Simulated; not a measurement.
Species: U IV. Configuration: [Rn] 5f3. Method: Dirac Kohn-Sham, LDA (Slater exchange, Perdew-Wang correlation), spin-unpolarised, spherical densities, point nucleus; open shells fill j = l - 1/2 first; computed with a radial shooting solver on a logarithmic mesh with Libxc functionals.

Unscreened Slater integrals over Kohn-Sham orbitals (eV). Large and small components are both included. Empty in this configuration: 5f7/2.

\begin{tabular}{lr}
integral & value \\ \hline
F0(5f5/2,5f5/2) & 17.688 \\
F2(5f5/2,5f5/2) & 8.7054 \\
F4(5f5/2,5f5/2) & 5.6324 \\
F0(5f5/2,6p3/2) & 14.672 \\
F2(5f5/2,6p3/2) & 6.6903 \\
G2(5f5/2,6p3/2) & 4.6639 \\
G4(5f5/2,6p3/2) & 3.4125 \\
F0(5f5/2,6p1/2) & 15.955 \\
G2(5f5/2,6p1/2) & 5.9694 \\
F0(5f5/2,6s1/2) & 17.003 \\
G3(5f5/2,6s1/2) & 5.6888 \\
F0(5f5/2,5f7/2) & 17.474 \\
F2(5f5/2,5f7/2) & 8.5917 \\
F4(5f5/2,5f7/2) & 5.5552 \\
G2(5f5/2,5f7/2) & 8.5832 \\
G4(5f5/2,5f7/2) & 5.5507 \\
G6(5f5/2,5f7/2) & 4.0528 \\
F0(6p3/2,6p3/2) & 13.240 \\
F2(6p3/2,6p3/2) & 7.2692 \\
F0(6p3/2,6p1/2) & 14.005 \\
G2(6p3/2,6p1/2) & 7.2581 \\
F0(6p3/2,6s1/2) & 14.568 \\
G1(6p3/2,6s1/2) & 8.6575 \\
F0(6p3/2,5f7/2) & 14.563 \\
F2(6p3/2,5f7/2) & 6.7199 \\
G2(6p3/2,5f7/2) & 4.7942 \\
G4(6p3/2,5f7/2) & 3.4909 \\
F0(6p1/2,6p1/2) & 14.994 \\
F0(6p1/2,6s1/2) & 15.744 \\
G1(6p1/2,6s1/2) & 10.815 \\
F0(6p1/2,5f7/2) & 15.813 \\
G4(6p1/2,5f7/2) & 4.3295 \\
F0(6s1/2,6s1/2) & 16.660 \\
F0(6s1/2,5f7/2) & 16.830 \\
G3(6s1/2,5f7/2) & 5.7209 \\
F0(5f7/2,5f7/2) & 17.269 \\
F2(5f7/2,5f7/2) & 8.4872 \\
F4(5f7/2,5f7/2) & 5.4853 \\
F6(5f7/2,5f7/2) & 4.0039 \\
\end{tabular}

Cost: the run behind this took 0.25 s on one thread (processor not recorded).
